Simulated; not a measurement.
## Molecular dynamics of Cl₂GeH₆OSi

The input (input.yaml):

```yaml
crystal:
  periodic: [false, false, false]
  atoms:
    - { symbol: Ge, position_ang: [0.16372, -0.111209, -0.064764] }
    - { symbol: H, position_ang: [0.936298, 0.262639, 1.54735] }
    - { symbol: Cl, position_ang: [1.811036, 0.894378, -1.075667] }
    - { symbol: H, position_ang: [-1.097293, 0.730265, 0.237665] }
    - { symbol: Cl, position_ang: [-0.560453, -1.409228, -1.732561] }
    - { symbol: O, position_ang: [0.44383, -1.718545, 1.036068] }
    - { symbol: Si, position_ang: [0.262409, -3.431397, 0.874646] }
    - { symbol: H, position_ang: [1.144884, -3.940873, -0.221105] }
    - { symbol: H, position_ang: [0.705887, -3.971879, 2.202158] }
    - { symbol: H, position_ang: [-1.176482, -3.761993, 0.627857] }
    - { symbol: H, position_ang: [0.856167, -0.817255, 1.674552] }
basis:
  gaussian: { orbitals: def2-SVP }
hamiltonian:
  xc: pbe
md:
  timestep: 0.5
  n_steps: 200
  ensemble: nve
  temperature: 300.0
  initial_velocities: maxwell_boltzmann
  seed: 8984
```

Run as:

```bash
$ dft run input.yaml --threads 4 --pin off --max-ram 5120MiB --backend cpu --events-out ev --progress --plain --runs-dir out
```

It starts at the highest image of a converged band. Of that band: Neighbouring images differ by up to 1.5 eV, so the band resolves the path poorly. A vibrational analysis at the climbing image gives one clearly imaginary mode, 1184i cm⁻¹: a first-order saddle point.

Output, in part (one step line in 4, the closing report, with atoms numbered from 0):

```
md step     0: t =     0.00 fs  T =   300.0 K  F+E_penalty+E_count = -91542.73686350 eV  E_kin = 0.349002 eV  conserved = -91542.38786150 eV  (27 SCF iters)
md step     4: t =     2.00 fs  T =   248.4 K  F+E_penalty+E_count = -91542.67628449 eV  E_kin = 0.288978 eV  conserved = -91542.38730643 eV  (31 SCF iters)
md step     8: t =     4.00 fs  T =   182.1 K  F+E_penalty+E_count = -91542.59870926 eV  E_kin = 0.211876 eV  conserved = -91542.38683355 eV  (31 SCF iters)
md step    12: t =     6.00 fs  T =   191.8 K  F+E_penalty+E_count = -91542.61022039 eV  E_kin = 0.223127 eV  conserved = -91542.38709375 eV  (31 SCF iters)
md step    16: t =     8.00 fs  T =   231.1 K  F+E_penalty+E_count = -91542.65643225 eV  E_kin = 0.268834 eV  conserved = -91542.38759856 eV  (30 SCF iters)
md step    20: t =    10.00 fs  T =   219.6 K  F+E_penalty+E_count = -91542.64271306 eV  E_kin = 0.255455 eV  conserved = -91542.38725773 eV  (29 SCF iters)
md step    24: t =    12.00 fs  T =   245.7 K  F+E_penalty+E_count = -91542.67234900 eV  E_kin = 0.285849 eV  conserved = -91542.38650045 eV  (29 SCF iters)
md step    28: t =    14.00 fs  T =   422.0 K  F+E_penalty+E_count = -91542.87870000 eV  E_kin = 0.490960 eV  conserved = -91542.38774040 eV  (29 SCF iters)
md step    32: t =    16.00 fs  T =   560.8 K  F+E_penalty+E_count = -91543.04003177 eV  E_kin = 0.652436 eV  conserved = -91542.38759562 eV  (29 SCF iters)
md step    36: t =    18.00 fs  T =   654.0 K  F+E_penalty+E_count = -91543.14798988 eV  E_kin = 0.760829 eV  conserved = -91542.38716120 eV  (30 SCF iters)
md step    40: t =    20.00 fs  T =   774.0 K  F+E_penalty+E_count = -91543.28765790 eV  E_kin = 0.900415 eV  conserved = -91542.38724335 eV  (29 SCF iters)
md step    44: t =    22.00 fs  T =   941.2 K  F+E_penalty+E_count = -91543.48263329 eV  E_kin = 1.094911 eV  conserved = -91542.38772233 eV  (30 SCF iters)
md step    48: t =    24.00 fs  T =  1059.1 K  F+E_penalty+E_count = -91543.61998717 eV  E_kin = 1.232043 eV  conserved = -91542.38794453 eV  (30 SCF iters)
md step    52: t =    26.00 fs  T =  1082.6 K  F+E_penalty+E_count = -91543.64661712 eV  E_kin = 1.259380 eV  conserved = -91542.38723697 eV  (29 SCF iters)
md step    56: t =    28.00 fs  T =  1133.2 K  F+E_penalty+E_count = -91543.70551726 eV  E_kin = 1.318268 eV  conserved = -91542.38724905 eV  (29 SCF iters)
md step    60: t =    30.00 fs  T =  1231.6 K  F+E_penalty+E_count = -91543.82084247 eV  E_kin = 1.432717 eV  conserved = -91542.38812508 eV  (29 SCF iters)
md step    64: t =    32.00 fs  T =  1237.9 K  F+E_penalty+E_count = -91543.82779902 eV  E_kin = 1.440134 eV  conserved = -91542.38766486 eV  (29 SCF iters)
md step    68: t =    34.00 fs  T =  1184.2 K  F+E_penalty+E_count = -91543.76489832 eV  E_kin = 1.377660 eV  conserved = -91542.38723856 eV  (30 SCF iters)
md step    72: t =    36.00 fs  T =  1166.8 K  F+E_penalty+E_count = -91543.74439633 eV  E_kin = 1.357390 eV  conserved = -91542.38700598 eV  (31 SCF iters)
md step    76: t =    38.00 fs  T =  1221.3 K  F+E_penalty+E_count = -91543.80877687 eV  E_kin = 1.420748 eV  conserved = -91542.38802869 eV  (31 SCF iters)
md step    80: t =    40.00 fs  T =  1215.6 K  F+E_penalty+E_count = -91543.80165057 eV  E_kin = 1.414175 eV  conserved = -91542.38747573 eV  (31 SCF iters)
md step    84: t =    42.00 fs  T =  1194.7 K  F+E_penalty+E_count = -91543.77696792 eV  E_kin = 1.389789 eV  conserved = -91542.38717940 eV  (31 SCF iters)
md step    88: t =    44.00 fs  T =  1240.2 K  F+E_penalty+E_count = -91543.82981839 eV  E_kin = 1.442779 eV  conserved = -91542.38703959 eV  (31 SCF iters)
md step    92: t =    46.00 fs  T =  1338.4 K  F+E_penalty+E_count = -91543.94551901 eV  E_kin = 1.557051 eV  conserved = -91542.38846841 eV  (29 SCF iters)
md step    96: t =    48.00 fs  T =  1310.4 K  F+E_penalty+E_count = -91543.91175987 eV  E_kin = 1.524465 eV  conserved = -91542.38729536 eV  (30 SCF iters)
md step   100: t =    50.00 fs  T =  1274.0 K  F+E_penalty+E_count = -91543.86958904 eV  E_kin = 1.482082 eV  conserved = -91542.38750704 eV  (30 SCF iters)
md step   104: t =    52.00 fs  T =  1256.7 K  F+E_penalty+E_count = -91543.84881607 eV  E_kin = 1.462003 eV  conserved = -91542.38681302 eV  (29 SCF iters)
md step   108: t =    54.00 fs  T =  1305.9 K  F+E_penalty+E_count = -91543.90745890 eV  E_kin = 1.519189 eV  conserved = -91542.38826977 eV  (29 SCF iters)
md step   112: t =    56.00 fs  T =  1268.6 K  F+E_penalty+E_count = -91543.86296778 eV  E_kin = 1.475821 eV  conserved = -91542.38714670 eV  (28 SCF iters)
md step   116: t =    58.00 fs  T =  1267.4 K  F+E_penalty+E_count = -91543.86191436 eV  E_kin = 1.474435 eV  conserved = -91542.38747959 eV  (28 SCF iters)
md step   120: t =    60.00 fs  T =  1306.5 K  F+E_penalty+E_count = -91543.90708444 eV  E_kin = 1.519917 eV  conserved = -91542.38716771 eV  (30 SCF iters)
md step   124: t =    62.00 fs  T =  1351.8 K  F+E_penalty+E_count = -91543.96105184 eV  E_kin = 1.572617 eV  conserved = -91542.38843463 eV  (29 SCF iters)
md step   128: t =    64.00 fs  T =  1266.6 K  F+E_penalty+E_count = -91543.86051582 eV  E_kin = 1.473521 eV  conserved = -91542.38699497 eV  (30 SCF iters)
md step   132: t =    66.00 fs  T =  1224.1 K  F+E_penalty+E_count = -91543.81159663 eV  E_kin = 1.424029 eV  conserved = -91542.38756755 eV  (29 SCF iters)
md step   136: t =    68.00 fs  T =  1210.0 K  F+E_penalty+E_count = -91543.79456801 eV  E_kin = 1.407591 eV  conserved = -91542.38697671 eV  (28 SCF iters)
md step   140: t =    70.00 fs  T =  1225.0 K  F+E_penalty+E_count = -91543.81336366 eV  E_kin = 1.425047 eV  conserved = -91542.38831617 eV  (30 SCF iters)
md step   144: t =    72.00 fs  T =  1125.0 K  F+E_penalty+E_count = -91543.69566786 eV  E_kin = 1.308701 eV  conserved = -91542.38696732 eV  (30 SCF iters)
md step   148: t =    74.00 fs  T =  1081.9 K  F+E_penalty+E_count = -91543.64618805 eV  E_kin = 1.258653 eV  conserved = -91542.38753470 eV  (30 SCF iters)
md step   152: t =    76.00 fs  T =  1076.9 K  F+E_penalty+E_count = -91543.64014142 eV  E_kin = 1.252807 eV  conserved = -91542.38733402 eV  (30 SCF iters)
md step   156: t =    78.00 fs  T =  1066.8 K  F+E_penalty+E_count = -91543.62896157 eV  E_kin = 1.241081 eV  conserved = -91542.38788077 eV  (30 SCF iters)
md step   160: t =    80.00 fs  T =   997.5 K  F+E_penalty+E_count = -91543.54733451 eV  E_kin = 1.160441 eV  conserved = -91542.38689371 eV  (30 SCF iters)
md step   164: t =    82.00 fs  T =  1000.6 K  F+E_penalty+E_count = -91543.55155935 eV  E_kin = 1.164072 eV  conserved = -91542.38748719 eV  (30 SCF iters)
md step   168: t =    84.00 fs  T =  1041.2 K  F+E_penalty+E_count = -91543.59862542 eV  E_kin = 1.211219 eV  conserved = -91542.38740687 eV  (30 SCF iters)
md step   172: t =    86.00 fs  T =  1073.5 K  F+E_penalty+E_count = -91543.63679322 eV  E_kin = 1.248872 eV  conserved = -91542.38792154 eV  (30 SCF iters)
md step   176: t =    88.00 fs  T =  1036.8 K  F+E_penalty+E_count = -91543.59313000 eV  E_kin = 1.206120 eV  conserved = -91542.38701002 eV  (30 SCF iters)
md step   180: t =    90.00 fs  T =  1061.8 K  F+E_penalty+E_count = -91543.62284311 eV  E_kin = 1.235288 eV  conserved = -91542.38755472 eV  (30 SCF iters)
md step   184: t =    92.00 fs  T =  1106.7 K  F+E_penalty+E_count = -91543.67529242 eV  E_kin = 1.287469 eV  conserved = -91542.38782328 eV  (30 SCF iters)
md step   188: t =    94.00 fs  T =  1106.8 K  F+E_penalty+E_count = -91543.67497981 eV  E_kin = 1.287616 eV  conserved = -91542.38736406 eV  (29 SCF iters)
md step   192: t =    96.00 fs  T =  1115.3 K  F+E_penalty+E_count = -91543.68453275 eV  E_kin = 1.297458 eV  conserved = -91542.38707444 eV  (30 SCF iters)
md step   196: t =    98.00 fs  T =  1188.0 K  F+E_penalty+E_count = -91543.76940235 eV  E_kin = 1.382042 eV  conserved = -91542.38736000 eV  (30 SCF iters)
md step   200: t =   100.00 fs  T =  1280.5 K  F+E_penalty+E_count = -91543.87786267 eV  E_kin = 1.489640 eV  conserved = -91542.38822258 eV  (28 SCF iters)
Total energy: -91543.87791568 eV, -3364.1754627322 hartree
Atom 0 at     0.112674    -0.455865    -0.269406 Å, force     0.367635     0.757661    -0.696933 eV/Å
Atom 1 at     3.031049     4.443238     6.893776 Å, force    -0.243015     0.533500     0.435188 eV/Å
Atom 2 at     1.853591     0.838309    -0.688259 Å, force    -0.773422    -0.322438    -0.156720 eV/Å
Atom 3 at    -0.984904     0.196747     0.554070 Å, force    -0.284502     0.420413     0.083539 eV/Å
Atom 4 at    -0.943818    -1.227361    -2.093305 Å, force     0.788696     0.193224     0.812911 eV/Å
Atom 5 at     0.898013    -1.576851     0.855365 Å, force     0.525187     1.256269    -0.379665 eV/Å
Atom 6 at     0.399564    -3.111974     1.070421 Å, force    -0.678120    -2.411980     0.188098 eV/Å
Atom 7 at     1.332937    -4.070805     0.350861 Å, force    -0.219294     0.123803     0.100119 eV/Å
Atom 8 at     0.357535    -3.489786     2.527415 Å, force     0.075850     0.142892    -0.025449 eV/Å
Atom 9 at    -1.013522    -3.214208     0.515312 Å, force     0.197995    -0.159811     0.074168 eV/Å
Atom 10 at     3.279996     3.896472     6.447939 Å, force     0.242990    -0.533532    -0.435257 eV/Å
Dipole moment:    -0.224233    -0.041031     0.176921 e Å
```

The run went to its last step. The conserved energy stayed within 0.13 meV per atom of its start (net change -0.033 meV per atom), so the integration is sound. The kinetic energy rose, since the run started high on the potential surface and went downhill. It ends in pieces (Cl2GeH4OSi + H2), so much of that is their flight and rotation, not heat. A run of 0.1 ps of so small a system gives no equilibrium averages. The orbitals stay closed-shell, which can raise the energy where a bond breaks towards radicals; this wasn't checked here.

Between its relaxed ends the band would form Ge1–O6, H2–H11 and break Ge1–H2, O6–H11. These pairs go: Ge1–O6 1.97 → 1.77 Å, H2–H11 1.09 → 0.75 Å, Ge1–H2 1.83 → 9.16 Å, O6–H11 1.18 → 8.18 Å. In the last frame they stand as after the step (other bonds may differ from the relaxed reactants and products). It ends as Cl2GeH4OSi + H2. Pairs count as bonded within 1.25 times the sum of covalent radii (0.12 Å more for H–H).

Last frame:

```xyz
11
Properties=species:S:1:pos:R:3
Ge 0.113 -0.456 -0.269
H 3.031 4.443 6.894
Cl 1.854 0.838 -0.688
H -0.985 0.197 0.554
Cl -0.944 -1.227 -2.093
O 0.898 -1.577 0.855
Si 0.400 -3.112 1.070
H 1.333 -4.071 0.351
H 0.357 -3.490 2.527
H -1.014 -3.214 0.515
H 3.280 3.897 6.448
```

The run took 3.2 min on 4 threads of Intel(R) Xeon(R) Platinum 8488C (Sapphire Rapids) (shared host), peak memory 0.22 GiB.
